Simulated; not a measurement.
Cl3+, configuration [Ne] 3s2 3p2.

Calculated with a radial shooting solver on a logarithmic mesh with Libxc functionals: scalar-relativistic Kohn-Sham, PBE, spin-polarised, spherical densities, point nucleus; open shells are filled with parallel spins first.

Energy parts (hartree):
| part | energy |
|---|---|
| total | -458.63677 |
| kinetic | 460.80522 |
| electron-nucleus | -1071.70723 |
| Hartree | 179.14224 |
| exchange-correlation | -26.87700 |

Orbitals (lengths in bohr, moments of r in powers of bohr):
| orbital | occ. | eigenvalue (hartree) | <r^4> |
|---|---|---|---|
| 1s up | 1 | -102.8193 | 0.0003202 |
| 1s down | 1 | -102.8029 | 0.0003200 |
| 2s up | 1 | -10.93809 | 0.09828 |
| 2s down | 1 | -10.92213 | 0.09770 |
| 2p up | 3 | -8.70339 | 0.08954 |
| 2p down | 3 | -8.68121 | 0.08883 |
| 3s up | 1 | -2.21126 | 7.627 |
| 3s down | 1 | -2.09267 | 7.921 |
| 3p up | 2 | -1.70331 | 11.28 |
| 3p down | 0 | -1.58892 | 12.13 |
| 3d up | 0 | -0.99343 | 26.83 |
| 3d down | 0 | -0.89670 | 32.26 |
| 4s up | 0 | -0.76696 | 198.9 |

The highest occupied level is 3p up at -46.350 eV. The density falls to 0.001 e/bohr^3 at r = 3.04 bohr. Summed over all electrons, <r^2> = 11.45 bohr^2, which gives a Langevin (diamagnetic) susceptibility term of -9.07 x 10^-6 cm^3/mol. For comparison, the ionisation energy in NIST's Atomic Spectra Database is 53.2 eV (semi-empirical). In exact Kohn-Sham theory the highest level is minus the ionisation energy, but local and semilocal functionals leave it too shallow, through self-interaction and a potential that decays too fast; potentials with the right tail come closer. Spin moment in Bohr magnetons: 2.

Timing: the calculation behind this took 0.12 s (wall time) on one thread (processor not recorded).
